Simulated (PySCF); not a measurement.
**NQR parameters of `C#C[c-]12->[Rh+]345(<-[C-]#[O+])(<-[C-]#[O+])<-[cH]([cH]->3[cH]->41)[cH]->52`, C9H5O2Rh**

Cartesian coordinates in Å; atom numbers follow the order of the lines, from 1:
```xyz
17

Rh    0.0328    0.5348   -0.9911
C    -0.0391   -0.6959    0.9623
C    -0.1129   -2.1101    1.0445
C    -0.1815   -3.3174    1.1471
C    -1.1396    0.2203    0.8879
C    -0.6338    1.5635    0.9488
C     0.7714    1.4926    0.9557
C     1.1451    0.1045    0.9112
H    -0.2402   -4.3871    1.2246
H    -2.1894   -0.0685    0.8937
H    -1.2362    2.4698    0.9617
H     1.4608    2.3346    0.9783
H     2.1616   -0.2855    0.9330
C     1.3494    0.5309   -2.2910
O     2.1713    0.5232   -3.0882
C    -1.2673    0.5452   -2.3062
O    -2.0807    0.5443   -3.1121
```

[PySCF 2.14 with density-fitted X2C routines: field gradients with picture change; PBE0/pcSseg-1 (x2c-TZVPall-2c with s functions decontracted on Rh), two-component X2C with spin–orbit coupling (screened-nuclear two-electron part), isolated molecule, finite nuclei, structure from PBE0-D3(BJ)/def2-SVP]

Quadrupole moments (barn): 17O -0.02558.

Question: Give Vzz, the asymmetry η and eQq/h.

Answer: 
| nucleus | atoms | Vzz (au) | η | eQq/h (MHz) |
| --- | --- | --- | --- | --- |
| 17O | O15/O17 | 0.267 | 0.16 | -1.61 |

Question: What do the heavy atoms' gradients become without picture change?

Answer: 
```tsv
atoms	with picture change	without
Rh1	-1.851	-1.632
```

Vzz in au. Without picture change the untransformed operator acts on decoupled orbitals, whose amplitude near the nucleus is too large, though p and d parts of opposite sign can make the total fall.

Run time: the PySCF run behind this (17 atoms in its input) took 11 min of wall time on one thread of Intel Xeon Platinum 8488C, with a peak memory of 2.3 GiB. The host was shared with other jobs.
